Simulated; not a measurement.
`[SiH3][SiH2][InH2]` + `NCN` → `NCN[SiH3]` + `[SiH3][InH2]`  (cleavage of the Si–Si bond)

Computed with an electronic-structure code on PBE0-D4/def2-TZVP structures; ΔE is electronic, products minus reactants. CCSD(T)/CBS is the MP2 limit (def2-TZVPP, def2-QZVPP) plus CCSD(T) − MP2 in def2-TZVPP, frozen cores. DFT in def2-TZVPP. def2 core potentials past Kr. For In outer-core shells are correlated without core-valence functions, which leaves a few kJ/mol of doubt a bond. Each species was taken in one conformer, which may not be the lowest.

| level | ΔE (kJ/mol) |
| --- | --- |
| ωB97M-V | -37.5 |
| HF/def2-QZVPP | -51.9 |

Task: What does CCSD(T)/CBS give? (Estimate.)

Result: the program gave: -31.5 kJ/mol. The listed levels differ from it by -6.0, -20.4 kJ/mol.

Largest T1 diagnostic among the species: 0.014.

In def2-TZVPP, CCSD(T) changes the Hartree–Fock value by +18.5 kJ/mol (the triples alone add +2.8 kJ/mol) and MP2 changes it by +12.2 kJ/mol. From PBE to PBE0 (25 % exact exchange), in def2-TZVPP and without D4, ΔE moves by −5.4 kJ/mol.

CCSD(T)/CBS has its own doubt, a few kJ/mol and more with outer-core shells, so smaller differences from it don't rank the levels.

Wall times of runs on species here (7 to 12 atoms): PBE0-D4/def2-TZVPP single point (4 runs), 1.1 to 4.4 s each on 2 to 4 threads; PBE0-D4/def2-TZVP vibrational analysis (3 runs), 37 s to 3 min each on 2 threads. They ran on Arm Neoverse V1 or Arm Neoverse V2 (where recorded). Some hosts were shared, and the program was a development build.
